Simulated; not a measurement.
Spin polarisation of the 5f3 shell in U. Start: [Rn] 5f(up 1.5, down 1.5) 6d(up 0.5, down 0.5) 7s2; electrons of 5f are moved from spin down to spin up, other shells keep equal spins. All-electron calculation, scalar-relativistic Kohn-Sham, BLYP, spin-polarised, spherical densities, point nucleus. Program: a radial shooting solver on a logarithmic mesh with Libxc functionals. Estimate the energy gained and the exchange splitting at a moment of 3 Bohr magnetons.

Answer. At moment 3 the spin-polarisation energy is -1.122 eV and the 5f exchange splitting 1.487 eV, that is 0.496 eV per Bohr magneton; E = -I m^2/4 would give I = 0.499 eV.

Of two timed runs behind this, the shorter needed 0.41 s of wall time and the longer 0.42 s, on one thread (processor not recorded).
